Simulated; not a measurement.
Consider the ligand exchange at a B–C bond: `[SiH3]BCS[SiH3]` + `OCO` → `OCOB[SiH3]` + `CS[SiH3]`.

Calculated with an electronic-structure code (gas phase, PBE0-D4/def2-TZVP geometries, no zero-point term in ΔE). CBS: MP2 limit from def2 TZ/QZ plus the TZ coupled-cluster correction, frozen cores. This one scheme is used for every species. One conformer a species, not always the lowest.

```csv
species,CCSD(T)/CBS(def2) energy (Eh)
`[SiH3]BCS[SiH3]`,-1044.17574
`OCO`,-190.79619
`OCOB[SiH3]`,-506.49164
`CS[SiH3]`,-728.52947
```

(1) Work out ΔE.

Largest T1 diagnostic among the species: 0.014.

Results:

(1) ΔE = (-506.49164) + (-728.52947) − (-1044.17574) − (-190.79619) = -0.04918 Eh = -129.1 kJ/mol.

Wall-clock times of runs on species here: PBE0-D4/def2-TZVP vibrational analysis (2 runs), 39 s to 2.2 min each. They ran on 4 threads of Arm Neoverse V2. Shared hosts; development build.
